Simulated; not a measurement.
Born–Oppenheimer molecular dynamics of F$_{5}$H$_{3}$OW (10 atoms, charge 0, multiplicity 1). It starts at the highest image of a converged band. Of that band: The profile has 2 maxima (images 3, 5) with wells between them (image 4): this band takes more than one step, which may be the mechanism or a detour left from its start path. Neighbouring images differ by up to 1.7 eV, so the band resolves the path poorly. A vibrational analysis at the climbing image gives one clearly imaginary mode, 1164i cm⁻¹: a first-order saddle point.

The calculation used RKS B3LYP-D4/def2-SVP.

| Quantity | Value |
| --- | --- |
| ensemble | NVE (velocity Verlet) |
| time step | 0.5 fs |
| steps asked | 200 |
| starting velocities drawn for | 300 K |
| seed | 3129 |

First frame:

```xyz
10
Properties=species:S:1:pos:R:3
W 0.081 0.097 -0.007
O -0.260 0.033 2.053
H -0.930 0.693 2.304
F 1.513 0.508 -1.131
F 0.049 1.960 0.178
F -1.774 0.328 0.161
F 0.706 -1.590 0.438
F -0.514 -0.723 -1.573
H 1.607 0.458 1.105
H 0.951 0.391 1.802
```

(1) What does the run give?

(2) What happens to the structure?

(3) How do temperature and energy run in time?

## Answers

(1) All steps were run.

* steps done: 200
* time covered: 100 fs
* mean temperature over the second half: 1205 K
* spread of the potential energy over the second half: 15.5 meV per atom
* mean potential energy of the second half above the start: -93.6 meV per atom

The conserved energy stayed within 0.039 meV per atom of its start (net change 0.027 meV per atom), so the integration is sound. The kinetic energy rose, since the run started high on the potential surface and went downhill. It ends in pieces (F5HOW + H2), so much of that is their flight and rotation, not heat. A run of 0.1 ps of so small a system gives no equilibrium averages. The orbitals stay closed-shell, which can raise the energy where a bond breaks towards radicals; this wasn't checked here.

(2) Between its relaxed ends the band would form W1–H9, O2–H10 and break H9–H10. These pairs go: W1–H9 1.92 → 7.51 Å, O2–H10 1.29 → 7.38 Å, H9–H10 0.96 → 0.75 Å. In the last frame they stand as before the step (other bonds may differ from the relaxed reactants and products). Also parted: W1–H10 2.03 → 7.78 Å. It ends as F5HOW + H2. Pairs count as bonded within 1.25 times the sum of covalent radii (0.12 Å more for H–H). The details hang on the random start.

(3) 
```
time (fs)  T (K)  potential energy less start (eV)  conserved less start (meV/atom)
        0    300                             0.000                             0.00
        8    302                            -0.001                             0.03
       16    635                            -0.346                             0.02
       24    984                            -0.707                             0.01
       32    935                            -0.656                             0.01
       40   1049                            -0.775                             0.01
       48   1286                            -1.020                            -0.01
       56   1032                            -0.757                             0.02
       64   1074                            -0.800                             0.02
       72   1196                            -0.926                             0.00
       80   1088                            -0.815                             0.03
       88   1437                            -1.176                            -0.01
       96   1391                            -1.128                             0.01
```

Run time: 5.3 min on 4 threads of Intel(R) Xeon(R) 6975P-C (Granite Rapids), with other jobs on the host, peak memory 0.38 GiB.
